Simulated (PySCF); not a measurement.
**Spin states and ions at one geometry of [Pb(CN)3]−**

PySCF 2.14.0, RKS B3LYP, Pb def2-SVP with ECP60, C def2-SVP, N def2-SVP; non-relativistic Hamiltonian with scalar-relativistic core potentials where named; density fitting; no spin-orbit coupling; singlets restricted, open shells unrestricted. The geometry is relaxed for charge -1, singlet, vacuum:

```xyz
7

Pb    0.3591    1.2192    0.0000
C    -0.4195   -0.2086    1.7242
N    -0.8773   -0.7479    2.6516
C    -0.4195   -0.2086   -1.7242
N    -0.8773   -0.7479   -2.6516
C     2.5317    0.2720    0.0000
N     3.6659   -0.0007    0.0000
```

Energies count from the relaxed state; an electron taken off or put on is at rest in vacuum. Charges and spins are Mulliken's.

| state | energy (eV) | spin squared | charge on Pb1 (e) | spin on Pb1 (e) | dipole about the centre of mass (D) |
| --- | --- | --- | --- | --- | --- |
| charge -1, singlet, vacuum | 0.00 | 0.00 | 0.51 | 0.00 | 8.01 |
| charge -1, triplet, vacuum | 4.92 | 2.01 | 0.26 | 1.22 | 7.22 |

Question: What does the state charge 0, doublet, vacuum give?

Answer: energy (eV) 5.71, spin squared 0.76, charge on Pb1 (e) 0.90, spin on Pb1 (e) 0.33, dipole about the centre of mass (D) 6.67.

With an electron taken off (doublet) the charges change, summed by element, by Pb +0.39 e, C +0.21 e, N +0.40 e. The vertical ionisation energy is 5.71 eV, against −ε(HOMO) = 3.67 eV of the relaxed state. The level lies 2.0 eV too high, as is usual for semilocal functionals and global hybrids, which keep a self-interaction error.

Open shells may have lower solutions than those found.

No frequency check is given that shows the relaxed geometry to be a minimum.

Cost: 5 timed runs behind this (inputs of 7 atoms) needed 3.6 s to 1.8 min of wall time each (median 15 s), on 2 threads of Arm Neoverse V1. The hosts were shared with other jobs, which can slow a run.
